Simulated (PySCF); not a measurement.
# Am⁺: ionisation energy

Am⁺ [Rn] 5f7 7s1 (9S) → Am²⁺ [Rn] 5f7 (8S), as a difference of total energies. All numbers are calculated (PySCF 2.14, the spin-free X2C one-electron Hamiltonian (Gaussian nucleus), in ANO-RCC-VTZP (9s8p6d4f2g1h, 120 functions)). The calculations carry no spin-orbit coupling.

| method | ionisation energy (eV) |
| --- | --- |
| UHF | 10.868 |
| PW91 | 12.232 |
| MN15 | 11.909 |

For comparison: 11.7 ± 0.4 eV (semi-empirical (NIST evaluation); NIST Atomic Spectra Database, ionization energies).
